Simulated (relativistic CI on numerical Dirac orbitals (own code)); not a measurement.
Inner-shell lines of Rf LXXIII

Calculated at this level of theory: Dirac-Coulomb-Breit CI, KLI orbitals optimised for each configuration, model QED (radiative potential, 1s self-energy scaled to tabulated hydrogen-like ionisation energies), valence Slater integrals scaled by 0.9 (own radial code, finite nucleus).

CI space (outside the closed core [Ne] 3s2 3d10): 3p6.4s2.4p2, 3p5.4s2.4p2.4d, 3p5.4s2.4p2.5s, 3p5.4s2.4p2.5d, 3p5.4s.4p3.5s, 3p6.4s.4p3. Levels of other configurations are missing.

The table holds the strongest lines. The upper levels have an inner-shell vacancy. Auger decay, open to those above the ionisation limit, is not computed, and radiative decays to configurations outside the model are missing too. Absolute energies can be off by a few tenths of a per cent, and at this charge the scaling can make term splittings too narrow, so close lines can change order. LS names give the leading component, which can be well under half, for lower levels too. Brackets number the levels in order of energy.

```csv
λ (Å),Upper,Lower,A (s⁻¹),gA (s⁻¹)
2.24824,3p5.4s2.4p2.4d 3F°_3 [54],3p6.4s2.4p2 1D_2 [3],1.66e+14,1.16e+15
2.24796,3p5.4s2.4p2.4d 3P°_2 [51],3p6.4s2.4p2 3P_1 [2],2.53e+14,1.27e+15
2.24702,3p5.4s2.4p2.4d 3D°_2 [100],3p6.4s2.4p2 3P_2 [6],1.31e+14,6.54e+14
2.24583,3p5.4s2.4p2.4d 1D°_2 [59],3p6.4s2.4p2 1D_2 [3],1.69e+14,8.45e+14
2.24518,3p5.4s2.4p2.4d 3D°_3 [102],3p6.4s2.4p2 3P_2 [6],5.47e+14,3.83e+15
2.24456,3p5.4s2.4p2.4d 3D°_1 [22],3p6.4s2.4p2 3P_0 [1],5.81e+14,1.74e+15
2.24455,3p5.4s2.4p2.4d 3D°_1 [62],3p6.4s2.4p2 1D_2 [3],2.05e+14,6.14e+14
2.24388,3p5.4s2.4p2.4d 3D°_3 [63],3p6.4s2.4p2 1D_2 [3],3.53e+14,2.47e+15
2.24386,3p5.4s2.4p2.4d 3P°_1 [103],3p6.4s2.4p2 3P_2 [6],1.88e+14,5.63e+14
2.24381,3p5.4s2.4p2.4d 3D°_2 [57],3p6.4s2.4p2 3P_1 [2],2.79e+14,1.39e+15
2.24006,3p5.4s2.4p2.4d 3P°_2 [105],3p6.4s2.4p2 3P_2 [6],3.66e+14,1.83e+15
2.23973,3p5.4s2.4p2.4d 1D°_2 [68],3p6.4s2.4p2 1D_2 [3],3.83e+14,1.91e+15
2.23871,3p5.4s2.4p2.4d 3P°_1 [66],3p6.4s2.4p2 3P_1 [2],2.19e+14,6.58e+14
2.2383,3p5.4s2.4p2.4d 3P°_1 [71],3p6.4s2.4p2 1D_2 [3],2.18e+14,6.53e+14
2.23755,3p5.4s2.4p2.4d 1P°_1 [107],3p6.4s2.4p2 3P_2 [6],1.89e+14,5.68e+14
2.23415,3p5.4s2.4p2.4d 1P°_1 [112],3p6.4s2.4p2 3P_2 [6],1.95e+14,5.86e+14
1.72668,3p5.4s2.4p2.4d 3D°_1 [121],3p6.4s2.4p2 3P_0 [1],2.08e+14,6.24e+14
1.72631,3p5.4s2.4p2.4d 1F°_3 [167],3p6.4s2.4p2 1D_2 [3],1.93e+14,1.35e+15
1.72589,3p5.4s2.4p2.4d 3D°_2 [165],3p6.4s2.4p2 3P_1 [2],1.20e+14,5.98e+14
1.7234,3p5.4s2.4p2.4d 3P°_2 [296],3p6.4s2.4p2 3P_2 [6],1.88e+14,9.38e+14
1.72315,3p5.4s2.4p2.4d 3P°_2 [168],3p6.4s2.4p2 1D_2 [3],1.19e+14,5.97e+14
1.72274,3p5.4s2.4p2.4d 3D°_3 [299],3p6.4s2.4p2 3P_2 [6],2.08e+14,1.45e+15
1.72271,3p5.4s2.4p2.4d 3P°_1 [169],3p6.4s2.4p2 1D_2 [3],2.02e+14,6.06e+14
1.66332,3p5.4s2.4p2.5d 3D°_1 [129],3p6.4s2.4p2 3P_0 [1],3.17e+14,9.52e+14
1.66197,3p5.4s2.4p2.5d 3D°_3 [229],3p6.4s2.4p2 1D_2 [3],1.81e+14,1.27e+15
1.66184,3p5.4s2.4p2.5d 1D°_2 [230],3p6.4s2.4p2 1D_2 [3],2.85e+14,1.43e+15
1.66184,3p5.4s2.4p2.5d 3D°_1 [219],3p6.4s2.4p2 3P_1 [2],2.70e+14,8.11e+14
1.66167,3p5.4s2.4p2.5d 3D°_2 [220],3p6.4s2.4p2 3P_1 [2],2.05e+14,1.02e+15
1.66151,3p5.4s2.4p2.5d 1P°_1 [232],3p6.4s2.4p2 1D_2 [3],3.01e+14,9.03e+14
1.66028,3p5.4s2.4p2.5d 3D°_3 [339],3p6.4s2.4p2 3P_2 [6],2.02e+14,1.42e+15
1.65997,3p5.4s2.4p2.5d 3P°_2 [342],3p6.4s2.4p2 3P_2 [6],2.40e+14,1.20e+15
1.65434,3p5.4s2.4p2.5d 3D°_3 [352],3p6.4s2.4p2 3P_2 [6],8.92e+13,6.24e+14
1.35015,3p5.4s2.4p2.5d 3G°_3 [397],3p6.4s2.4p2 1D_2 [3],8.15e+13,5.70e+14
1.34844,3p5.4s2.4p2.5d 3P°_2 [453],3p6.4s2.4p2 3P_2 [6],1.34e+14,6.71e+14
1.34836,3p5.4s2.4p2.5d 3D°_3 [454],3p6.4s2.4p2 3P_2 [6],1.15e+14,8.02e+14
```

Cost: the run behind this took 2.2 s (wall time) on one thread (processor not recorded).
